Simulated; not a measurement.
The gradient vanishes at this geometry of GaO4 (point group D2h).

```xyz
5

O     -1.7001    -0.7566     0.0000
O     -1.7001     0.7566     0.0000
Ga     0.0000     0.0000     0.0000
O      1.7001     0.7566     0.0000
O      1.7001    -0.7566     0.0000
```
Charge 0, spin multiplicity 2.

**Question.** Is this stationary point a minimum or a saddle point for PBE-D3(BJ)/def2-TZVP, unrestricted as run? Give the evidence from the Hessian.

**Answer.** First-order saddle, 121i cm⁻¹. Modes (cm⁻¹): 121i, 118, 146, 370, 400, 490, 506, 860, 880. The lowest imaginary mode moves mainly O1, O2, O4, O5. Stepping along it and relaxing lowers the energy by 6.68 kcal/mol: the network is kept, and the end is three-dimensional, 6 bonds (1 Ga with 4 neighbours, 4 O with 2 neighbours) (that point against this one: sorted bond angles differing by up to 33°), and the point group is then D2d (minimum). The finite-difference Hessian keeps the D3 coordination weights fixed. Another start of this set ends 19.5 kcal/mol lower than the final point ([O][Ga]1[O]O[O]1; C2v). At the final point <S²> = 0.75. The multiplicity was held at 2; other spin states were not compared, and one may lie lower.
